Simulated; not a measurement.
# Molecular dynamics of H₇N₃Si

The input (input.yaml):

```yaml
crystal:
  periodic: [false, false, false]
  atoms:
    - { symbol: Si, position_ang: [-0.261623, 0.069049, 0.373176] }
    - { symbol: H, position_ang: [0.896363, -0.009568, 1.520453] }
    - { symbol: "N", position_ang: [1.687958, -0.044061, 0.359634] }
    - { symbol: H, position_ang: [2.180354, -0.901615, 0.09146] }
    - { symbol: H, position_ang: [2.258822, 0.7857, 0.173944] }
    - { symbol: "N", position_ang: [-0.60608, 1.42115, -0.692458] }
    - { symbol: H, position_ang: [-1.417716, 1.311116, -1.297936] }
    - { symbol: H, position_ang: [-0.618201, 2.353401, -0.286478] }
    - { symbol: "N", position_ang: [-0.851837, -1.32195, -0.480649] }
    - { symbol: H, position_ang: [-1.07254, -2.182149, 0.007204] }
    - { symbol: H, position_ang: [-0.660801, -1.481073, -1.468048] }
basis:
  gaussian: { orbitals: def2-SVP }
hamiltonian:
  xc: b3lyp
md:
  timestep: 0.5
  n_steps: 200
  ensemble: nve
  temperature: 100.0
  initial_velocities: maxwell_boltzmann
  seed: 2188
```

Run as:

```bash
$ dft run input.yaml --threads 2 --pin off --max-ram 3072MiB --backend cpu --events-out ev --progress --plain --runs-dir out
```

It starts at the highest image of a converged band. Of that band: The profile has 2 maxima (images 4, 7) with wells between them (image 6): this band takes more than one step, which may be the mechanism or a detour left from its start path. Neighbouring images differ by up to 2.2 eV, so the band resolves the path poorly. A vibrational analysis at the climbing image gives 3 clearly imaginary modes (1500i, 142i, 74i cm⁻¹): a point of higher order. A lower path may pass nearby, or the ends, which weren't checked, may share the extra mode.

Output, in part (one step line in 4, the closing report, with atoms numbered from 0):

```
md step     0: t =     0.00 fs  T =   100.0 K  F+E_penalty+E_count = -12455.45238169 eV  E_kin = 0.116334 eV  conserved = -12455.33604769 eV  (27 SCF iters)
md step     4: t =     2.00 fs  T =    82.6 K  F+E_penalty+E_count = -12455.43169176 eV  E_kin = 0.096093 eV  conserved = -12455.33559924 eV  (26 SCF iters)
md step     8: t =     4.00 fs  T =    83.1 K  F+E_penalty+E_count = -12455.43252413 eV  E_kin = 0.096683 eV  conserved = -12455.33584066 eV  (26 SCF iters)
md step    12: t =     6.00 fs  T =    90.3 K  F+E_penalty+E_count = -12455.44043638 eV  E_kin = 0.105035 eV  conserved = -12455.33540134 eV  (26 SCF iters)
md step    16: t =     8.00 fs  T =   175.0 K  F+E_penalty+E_count = -12455.53873961 eV  E_kin = 0.203608 eV  conserved = -12455.33513173 eV  (26 SCF iters)
md step    20: t =    10.00 fs  T =   394.8 K  F+E_penalty+E_count = -12455.79517876 eV  E_kin = 0.459277 eV  conserved = -12455.33590149 eV  (25 SCF iters)
md step    24: t =    12.00 fs  T =   592.8 K  F+E_penalty+E_count = -12456.02771656 eV  E_kin = 0.689582 eV  conserved = -12455.33813420 eV  (24 SCF iters)
md step    28: t =    14.00 fs  T =   763.2 K  F+E_penalty+E_count = -12456.22485937 eV  E_kin = 0.887890 eV  conserved = -12455.33696953 eV  (25 SCF iters)
md step    32: t =    16.00 fs  T =   877.4 K  F+E_penalty+E_count = -12456.35898014 eV  E_kin = 1.020676 eV  conserved = -12455.33830421 eV  (25 SCF iters)
md step    36: t =    18.00 fs  T =   736.0 K  F+E_penalty+E_count = -12456.19103954 eV  E_kin = 0.856190 eV  conserved = -12455.33484977 eV  (25 SCF iters)
md step    40: t =    20.00 fs  T =   958.1 K  F+E_penalty+E_count = -12456.45102839 eV  E_kin = 1.114598 eV  conserved = -12455.33643071 eV  (26 SCF iters)
md step    44: t =    22.00 fs  T =  1170.9 K  F+E_penalty+E_count = -12456.70372490 eV  E_kin = 1.362098 eV  conserved = -12455.34162676 eV  (24 SCF iters)
md step    48: t =    24.00 fs  T =  1056.7 K  F+E_penalty+E_count = -12456.56379922 eV  E_kin = 1.229276 eV  conserved = -12455.33452332 eV  (25 SCF iters)
md step    52: t =    26.00 fs  T =  1207.2 K  F+E_penalty+E_count = -12456.74414432 eV  E_kin = 1.404396 eV  conserved = -12455.33974795 eV  (25 SCF iters)
md step    56: t =    28.00 fs  T =   942.3 K  F+E_penalty+E_count = -12456.43080929 eV  E_kin = 1.096160 eV  conserved = -12455.33464888 eV  (25 SCF iters)
md step    60: t =    30.00 fs  T =  1043.7 K  F+E_penalty+E_count = -12456.55086364 eV  E_kin = 1.214143 eV  conserved = -12455.33672090 eV  (25 SCF iters)
md step    64: t =    32.00 fs  T =  1106.9 K  F+E_penalty+E_count = -12456.62719486 eV  E_kin = 1.287651 eV  conserved = -12455.33954414 eV  (25 SCF iters)
md step    68: t =    34.00 fs  T =  1126.6 K  F+E_penalty+E_count = -12456.64940262 eV  E_kin = 1.310638 eV  conserved = -12455.33876450 eV  (25 SCF iters)
md step    72: t =    36.00 fs  T =  1122.1 K  F+E_penalty+E_count = -12456.64286179 eV  E_kin = 1.305342 eV  conserved = -12455.33751937 eV  (26 SCF iters)
md step    76: t =    38.00 fs  T =   922.6 K  F+E_penalty+E_count = -12456.40791337 eV  E_kin = 1.073277 eV  conserved = -12455.33463656 eV  (25 SCF iters)
md step    80: t =    40.00 fs  T =  1100.5 K  F+E_penalty+E_count = -12456.61886572 eV  E_kin = 1.280227 eV  conserved = -12455.33863886 eV  (25 SCF iters)
md step    84: t =    42.00 fs  T =  1034.4 K  F+E_penalty+E_count = -12456.53808887 eV  E_kin = 1.203401 eV  conserved = -12455.33468815 eV  (26 SCF iters)
md step    88: t =    44.00 fs  T =  1220.0 K  F+E_penalty+E_count = -12456.76017707 eV  E_kin = 1.419303 eV  conserved = -12455.34087416 eV  (29 SCF iters)
md step    92: t =    46.00 fs  T =  1173.6 K  F+E_penalty+E_count = -12456.70182340 eV  E_kin = 1.365294 eV  conserved = -12455.33652945 eV  (26 SCF iters)
md step    96: t =    48.00 fs  T =  1122.3 K  F+E_penalty+E_count = -12456.64115865 eV  E_kin = 1.305639 eV  conserved = -12455.33551926 eV  (26 SCF iters)
md step   100: t =    50.00 fs  T =  1268.8 K  F+E_penalty+E_count = -12456.81544339 eV  E_kin = 1.475993 eV  conserved = -12455.33945082 eV  (26 SCF iters)
md step   104: t =    52.00 fs  T =  1145.2 K  F+E_penalty+E_count = -12456.66696328 eV  E_kin = 1.332314 eV  conserved = -12455.33464921 eV  (26 SCF iters)
md step   108: t =    54.00 fs  T =  1179.7 K  F+E_penalty+E_count = -12456.71130786 eV  E_kin = 1.372414 eV  conserved = -12455.33889430 eV  (28 SCF iters)
md step   112: t =    56.00 fs  T =  1040.5 K  F+E_penalty+E_count = -12456.54706242 eV  E_kin = 1.210469 eV  conserved = -12455.33659382 eV  (30 SCF iters)
md step   116: t =    58.00 fs  T =   960.5 K  F+E_penalty+E_count = -12456.45276322 eV  E_kin = 1.117444 eV  conserved = -12455.33531968 eV  (29 SCF iters)
md step   120: t =    60.00 fs  T =  1084.0 K  F+E_penalty+E_count = -12456.60015362 eV  E_kin = 1.261046 eV  conserved = -12455.33910719 eV  (29 SCF iters)
md step   124: t =    62.00 fs  T =   980.0 K  F+E_penalty+E_count = -12456.47449774 eV  E_kin = 1.140033 eV  conserved = -12455.33446445 eV  (29 SCF iters)
md step   128: t =    64.00 fs  T =  1090.6 K  F+E_penalty+E_count = -12456.60860682 eV  E_kin = 1.268703 eV  conserved = -12455.33990409 eV  (29 SCF iters)
md step   132: t =    66.00 fs  T =   917.3 K  F+E_penalty+E_count = -12456.40372347 eV  E_kin = 1.067170 eV  conserved = -12455.33655381 eV  (30 SCF iters)
md step   136: t =    68.00 fs  T =   796.5 K  F+E_penalty+E_count = -12456.26210985 eV  E_kin = 0.926564 eV  conserved = -12455.33554538 eV  (29 SCF iters)
md step   140: t =    70.00 fs  T =   850.0 K  F+E_penalty+E_count = -12456.32794625 eV  E_kin = 0.988793 eV  conserved = -12455.33915328 eV  (28 SCF iters)
md step   144: t =    72.00 fs  T =   824.3 K  F+E_penalty+E_count = -12456.29571293 eV  E_kin = 0.958961 eV  conserved = -12455.33675226 eV  (30 SCF iters)
md step   148: t =    74.00 fs  T =   916.4 K  F+E_penalty+E_count = -12456.40331610 eV  E_kin = 1.066063 eV  conserved = -12455.33725324 eV  (29 SCF iters)
md step   152: t =    76.00 fs  T =   912.5 K  F+E_penalty+E_count = -12456.39873186 eV  E_kin = 1.061523 eV  conserved = -12455.33720920 eV  (30 SCF iters)
md step   156: t =    78.00 fs  T =   926.7 K  F+E_penalty+E_count = -12456.41463079 eV  E_kin = 1.078074 eV  conserved = -12455.33655703 eV  (30 SCF iters)
md step   160: t =    80.00 fs  T =  1003.4 K  F+E_penalty+E_count = -12456.50439249 eV  E_kin = 1.167315 eV  conserved = -12455.33707757 eV  (30 SCF iters)
md step   164: t =    82.00 fs  T =  1061.1 K  F+E_penalty+E_count = -12456.57252027 eV  E_kin = 1.234444 eV  conserved = -12455.33807672 eV  (26 SCF iters)
md step   168: t =    84.00 fs  T =  1148.0 K  F+E_penalty+E_count = -12456.67352958 eV  E_kin = 1.335570 eV  conserved = -12455.33795946 eV  (26 SCF iters)
md step   172: t =    86.00 fs  T =  1169.0 K  F+E_penalty+E_count = -12456.69683776 eV  E_kin = 1.359908 eV  conserved = -12455.33692927 eV  (29 SCF iters)
md step   176: t =    88.00 fs  T =  1167.3 K  F+E_penalty+E_count = -12456.69450649 eV  E_kin = 1.357937 eV  conserved = -12455.33656953 eV  (29 SCF iters)
md step   180: t =    90.00 fs  T =  1252.1 K  F+E_penalty+E_count = -12456.79473468 eV  E_kin = 1.456596 eV  conserved = -12455.33813894 eV  (26 SCF iters)
md step   184: t =    92.00 fs  T =  1132.4 K  F+E_penalty+E_count = -12456.65350998 eV  E_kin = 1.317366 eV  conserved = -12455.33614433 eV  (29 SCF iters)
md step   188: t =    94.00 fs  T =  1162.8 K  F+E_penalty+E_count = -12456.69108460 eV  E_kin = 1.352754 eV  conserved = -12455.33833054 eV  (25 SCF iters)
md step   192: t =    96.00 fs  T =  1150.5 K  F+E_penalty+E_count = -12456.67516077 eV  E_kin = 1.338421 eV  conserved = -12455.33673948 eV  (24 SCF iters)
md step   196: t =    98.00 fs  T =  1131.2 K  F+E_penalty+E_count = -12456.65216289 eV  E_kin = 1.316026 eV  conserved = -12455.33613707 eV  (26 SCF iters)
md step   200: t =   100.00 fs  T =  1267.2 K  F+E_penalty+E_count = -12456.81222491 eV  E_kin = 1.474156 eV  conserved = -12455.33806940 eV  (26 SCF iters)
Total energy: -12456.81249106 eV, -457.7794155158 hartree
Atom 0 at    -1.403222     0.153191     0.294387 Å, force     0.008619     0.101696    -0.051503 eV/Å
Atom 1 at     3.361206    -0.325811    -0.842174 Å, force     1.297363    -0.348803    -2.599077 eV/Å
Atom 2 at     3.109056    -0.119975     0.073431 Å, force    -1.879235    -0.113104     1.768561 eV/Å
Atom 3 at     2.311591    -0.802566     0.148545 Å, force     0.546695     0.916233     0.568124 eV/Å
Atom 4 at     2.670979     0.813405    -0.014937 Å, force    -0.008840    -0.459559     0.306894 eV/Å
Atom 5 at    -0.329244     1.336346    -0.370236 Å, force    -0.429915     0.935641     0.130580 eV/Å
Atom 6 at     0.404688     1.259010    -1.068387 Å, force     0.086111    -0.107040    -0.013087 eV/Å
Atom 7 at    -0.649999     2.311497    -0.267847 Å, force     0.428906    -0.496712    -0.062671 eV/Å
Atom 8 at    -0.650735    -1.312840    -0.226561 Å, force    -0.160004    -0.499011    -0.289798 eV/Å
Atom 9 at    -1.288303    -2.106723    -0.255105 Å, force     0.227244    -0.177117     0.214760 eV/Å
Atom 10 at     0.174777    -1.510673    -0.795540 Å, force    -0.116943     0.247777     0.027216 eV/Å
Dipole moment:    -0.042541    -0.009797    -0.635381 e Å
```

The run went to its last step. The conserved energy stayed within 0.52 meV per atom of its start (net change -0.18 meV per atom), so the integration is sound. The kinetic energy rose, since the run started high on the potential surface and went downhill. It ends in pieces (H3N + H4N2Si), so much of that is their flight and rotation, not heat. A run of 0.1 ps of so small a system gives no equilibrium averages. The orbitals stay closed-shell, which can raise the energy where a bond breaks towards radicals; this wasn't checked here.

Between its relaxed ends the band would form H2–N3 and break Si1–H2, Si1–N3. These pairs go: H2–N3 1.41 → 0.97 Å, Si1–H2 1.63 → 4.92 Å, Si1–N3 1.95 → 4.53 Å. In the last frame they stand as after the step (other bonds may differ from the relaxed reactants and products). It ends as H3N + H4N2Si. Pairs count as bonded within 1.25 times the sum of covalent radii (0.12 Å more for H–H).

Last frame:

```xyz
11
Properties=species:S:1:pos:R:3
Si -1.403 0.153 0.294
H 3.361 -0.326 -0.842
N 3.109 -0.120 0.073
H 2.312 -0.803 0.148
H 2.671 0.813 -0.015
N -0.329 1.336 -0.370
H 0.405 1.259 -1.068
H -0.650 2.312 -0.268
N -0.651 -1.313 -0.227
H -1.288 -2.107 -0.255
H 0.175 -1.511 -0.795
```

The run took 6.4 min on 2 threads of Arm Neoverse V1, with other jobs on the host, peak memory 0.19 GiB.
